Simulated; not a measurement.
## An elementary step

Start structure (CH7BFNSi, singlet), relaxed at PBE0-D4/def2-TZVP:

| atom | x (Å) | y (Å) | z (Å) |
| --- | --- | --- | --- |
| B1 | 0.3940 | 0.1099 | 0.4787 |
| Si2 | 1.4126 | 1.7619 | -0.1099 |
| N3 | -0.5918 | -0.4684 | -0.3142 |
| C4 | -1.3774 | -1.6413 | 0.0048 |
| H5 | -0.7980 | -0.0469 | -1.2048 |
| F6 | 0.6693 | -0.4546 | 1.6694 |
| H7 | 0.9457 | 2.2112 | -1.4542 |
| H8 | 1.2167 | 2.8915 | 0.8410 |
| H9 | 2.8756 | 1.4976 | -0.2009 |
| H10 | -2.4451 | -1.4073 | 0.0397 |
| H11 | -1.2233 | -2.4353 | -0.7312 |
| H12 | -1.0783 | -2.0183 | 0.9815 |

The step: CH₇BFNSi ([CH3][NH][B]([F])[SiH3]) → CH₅BFNSi ([CH3][N]1[SiH2][B]1[F]) + H₂; bonds formed: Si2–N3, H5–H7; bonds broken: Si2–H7, N3–H5. Computed with an electronic-structure code (basis: def2-TZVPP and def2-QZVPP); correlated methods freeze the cores. Extrapolation: Hartree–Fock as exp(−7.88 √X), correlation as X^−2.97. Energies below are by CCSD(T) at an estimated basis limit (MP2 extrapolated from triple and quadruple zeta, plus CCSD(T) − MP2 in triple zeta).

Q: What are the electronic barrier and the energy of the step, from the start structure to the end structure? (To be estimated.)

A: By the calculation: Barrier 344.4 kJ/mol; step energy 164.9 kJ/mol (uphill); reverse barrier, their difference, 179.5 kJ/mol. Barrier and step energy count from the start structure, the reverse barrier from the end structure.

The saddle point: One imaginary mode of 725i cm⁻¹.
| pair | start (Å) | saddle (Å) | end (Å) |
| --- | --- | --- | --- |
| Si2–N3 | 3.01 | 2.25 | 1.77 |
| H5–H7 | 2.86 | 0.83 | 0.75 |
| Si2–H7 | 1.49 | 1.83 | 3.46 |
| N3–H5 | 1.01 | 1.80 | 3.66 |

Zero-point energy (harmonic, PBE0-D4): ZPE is 229.0 kJ/mol at the start and 213.3 kJ/mol at the saddle, so the barrier goes from 344.4 to 328.7 kJ/mol.

First-order rate constant out of the start structure at 498 K by transition-state theory, with harmonic vibrational free energies alone and no tunnelling: ΔA‡ = 330.3 kJ/mol, so k = (kB T/h) exp(−ΔA‡/kB T) ≈ 10^-22 s⁻¹ (an order of magnitude at best: rotation, the number of equivalent paths and anharmonicity are left out).

The T1 diagnostic stays at or below 0.015.

Labels in which every atom is bracketed show which atoms are joined, not bond orders.

For scale, one of the runs: CCSD(T)/def2-TZVPP, 264 basis functions, launched by `dft run in.yaml --threads 8 --pin off --events-out ev --progress --plain --max-ram 19148MiB`. The run took 96 s on 8 CPU threads of an Intel Xeon Platinum 8259CL (shared host), with 6.6 GiB of host memory at its peak.
